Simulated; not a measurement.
`C[NH][Al]([F])[F]` + `CCF` → `[F][AlH][F]` + `CNC(C)F`  (formal exchange of groups at the Al–N bond)

Gas-phase electronic energies from the program, PBE0-D4/def2-TZVP geometries. CCSD(T)/CBS is the MP2 limit (def2-TZVPP, def2-QZVPP) plus CCSD(T) − MP2 in def2-TZVPP, frozen cores. This one scheme is used for every species. Functionals use def2-TZVPP. One conformer a species, not always the lowest.

`C[NH][Al]([F])[F]`:

```xyz
9

C     1.050    0.300   -0.687
N    -0.283   -0.218   -0.446
Al   -1.158   -0.264    1.065
F    -2.671   -0.895    1.139
F    -0.477    0.325    2.438
H     1.047    1.125   -1.409
H     1.730   -0.473   -1.062
H     1.476    0.684    0.242
H    -0.714   -0.583   -1.281
```

`CCF`:

Z-matrix (Å, degrees):
```
C
C 1 1.504
H 1 1.092 2 110.8
H 1 1.093 2 109.9 3 119.7
H 1 1.091 2 110.8 3 -120.6
F 2 1.386 1 110.1 3 60.3
H 2 1.094 1 111.6 3 179.4
H 2 1.094 1 111.6 3 -58.8
```

`[F][AlH][F]`:

```xyz
4

F     1.436   -0.267   -0.706
Al   -0.023   -0.022   -0.002
F    -0.265    1.390    0.794
H    -1.147   -1.100   -0.087
```

`CNC(C)F`:

```xyz
13

C    -1.653    0.601    0.723
N    -0.740   -0.213   -0.053
C     0.626    0.067    0.108
C     1.500   -0.840   -0.716
F     0.940    1.402   -0.264
H    -1.617    1.668    0.473
H    -1.415    0.494    1.784
H    -2.673    0.240    0.577
H    -0.994   -0.241   -1.032
H     0.874    0.017    1.173
H     1.372   -1.875   -0.397
H     1.233   -0.761   -1.773
H     2.546   -0.557   -0.605
```

| level | ΔE (kJ/mol) |
| --- | --- |
| r2SCAN-D4 | 98.1 |
| B2PLYP | 102.5 |
| CCSD/def2-TZVPP | 102.3 |
| HF/def2-QZVPP | 106.7 |

(1) What does CCSD(T)/CBS give? (An estimate is asked.)

Largest T1 diagnostic among the species: 0.013.

Answers

(1) Computed: +100.6 kJ/mol. The listed levels differ from it by -2.5, 1.9, 1.7, 6.1 kJ/mol.

From PBE to PBE0 (25 % exact exchange), in def2-TZVPP and without D4, ΔE moves by +3.6 kJ/mol. In def2-TZVPP, CCSD(T) changes the Hartree–Fock value by −6.8 kJ/mol (the triples alone add −2.8 kJ/mol) and MP2 changes it by −3.9 kJ/mol.

CCSD(T)/CBS has its own doubt, a few kJ/mol and more with outer-core shells, so smaller differences from it don't rank the levels.

Wall times of runs on species here (4 to 13 atoms): PBE0-D4/def2-TZVPP single point (4 runs), 1.6 to 5 s each on 2 to 4 threads; r2SCAN-D4/def2-TZVPP single point (4 runs), 3 to 6.5 s each on 2 to 4 threads; CCSD(T)/def2-TZVPP single point (4 runs), 7.5 s to 4.2 min each on 2 to 4 threads, plus one NVIDIA H100 GPU for one of the runs; PBE0-D4/def2-TZVP relaxation (4 runs), 9.5 to 49 s each on 2 to 4 threads; MP2/def2-QZVPP single point (2 runs), 10 to 31 s each on 2 to 4 threads; PBE0-D4/def2-TZVP vibrational analysis (3 runs), 21 s to 3.8 min each on 2 threads. The processor was Arm Neoverse V1 (where recorded). Some hosts and some GPUs were shared, so the times are rough. The program was a development build.
